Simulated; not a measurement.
Reactions of CH4F2GeO, SMILES `[CH3][Ge]([OH])([F])[F]`.

Computed with an electronic-structure code on PBE0-D4/def2-TZVP structures; ΔE is electronic, products minus reactants. CBS: MP2 limit from def2 TZ/QZ plus the TZ coupled-cluster correction, frozen cores. This one scheme is used for every species, atoms too. Open shells (•) are unrestricted, without spin–orbit coupling. Spin–orbit coupling would lower the free atoms: a little for C, F, O; clearly for Ge. For Ga, Ge outer-core shells are correlated without core-valence functions, so the limit isn't a true one: a few kJ/mol of doubt a bond, and 10 to 20 or more in all where bonds break to atoms. Scalar relativity is left out up to krypton. One conformer a species, not always the lowest.

Q: Order these by ΔE at CCSD(T)/CBS, lowest first. (Estimate.)
A. `[CH3][Ge]([OH])([F])[F]` + H₂ → `[CH3][GeH]([OH])[F]` + H–F
B. `[CH3][Ge]([OH])([F])[F]` → C• + 2 F• + Ge• + 4 H• + O•
C. `[CH3][Ge]([OH])([F])[F]` + `OBCCl` → `COBCCl` + `[OH][GeH]([F])[F]`
D. `[CH3][Ge]([OH])([F])[F]` + `[Cl][GaH][Cl]` → `[CH3][Ge]([OH])([F])[Cl]` + `[F][GaH][Cl]`
E. `[CH3][Ge]([OH])([F])[F]` + CH₄ → `[CH3][Ge]([CH3])([F])[F]` + H₂O
F. `[CH3][Ge]([OH])([F])[F]` + HCl → `[CH3][Ge]([OH])([F])[Cl]` + H–F
G. `[CH3][Ge]([OH])([F])[F]` → `[F][Ge][F]` + CH₃OH
H. `[CH3][Ge]([OH])([F])[F]` → `[CH3]`• + `[OH][Ge]([F])[F]`•

A: F (-0.07 eV), D (+0.29 eV), E (+0.52 eV), A (+0.62 eV), C (+1.23 eV), G (+2.01 eV), H (+4.11 eV), B (+35.57 eV).

Largest T1 diagnostic: 0.015, for `[F][Ge][F]`.

Wall times of runs on species here (2 to 11 atoms): PBE0-D4/def2-TZVP relaxation (18 runs), 0.15 to 38 s each on 2 to 4 threads, plus one NVIDIA H100 GPU for one of the runs; PBE0-D4/def2-TZVP vibrational analysis (17 runs), 0.15 s to 2.1 min each on 2 to 4 threads, plus one NVIDIA H100 GPU for one of the runs. They ran on various AMD EPYC, Arm Neoverse and Intel Xeon processors (where recorded). Some hosts and some GPUs were shared, so the times are rough. The program was a development build.
